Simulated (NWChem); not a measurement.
# C$_{2}$H$_{2}$O$_{3}$; SMILES O=C1OCO1

```xyz
7

O      0.0000     0.0000     1.7483
C      0.0000     0.0000     0.5734
O      0.0000    -1.0089    -0.3432
C      0.0000     0.0000    -1.3381
O      0.0000     1.0089    -0.3432
H     -0.9151     0.0000    -1.9501
H      0.9151     0.0000    -1.9501
```
Atoms are numbered in this order, from 1.

Results from NWChem. Structure relaxed at the PBE0/def2-SVP level. Level: PBE/def2-SVP with SMD (1 M gas to 1 M solution), gas-phase geometry.

```
solvent      dielectric constant  solvation free energy (kcal/mol)  cavity-dispersion-structure term (kcal/mol)  dipole in solution (D)
-----------  -------------------  --------------------------------  -------------------------------------------  ----------------------
water                       78.4                              -4.4                                          4.3                    4.77
cyclohexane                 2.02                              -2.9                                         -0.5                    3.98
acetone                     20.5                              -6.2                                         -0.9                    4.43
n-hexane                    1.88                              -3.1                                         -0.8                    3.95
```
